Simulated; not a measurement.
Input:
A basis named .json is the Basis Set Exchange file of that set.

Input:
```yaml
crystal:
  periodic: [false, false, false]
  atoms:
    - {symbol: Te, position_ang: [0.02798640, 0.00963093, 0.86948571]}
    - {symbol: Br, position_ang: [0.82451525, -1.70908550, -0.65426019]}
    - {symbol: Br, position_ang: [-0.86609505, 1.69477669, -0.63754715]}
basis:
  gaussian:
    orbitals: def2-TZVPPD.json
total_charge: 1
magnetization: {spin_polarized: true, initial_magnetization: 1}
correlation: {method: ccsd_t, electrons: outside_noble_gas}
```

**Question.** Predict the final energy.

**Answer.** -5412.07768 Eh (CCSD(T)/def2-TZVPPD). The basis has 173 functions.
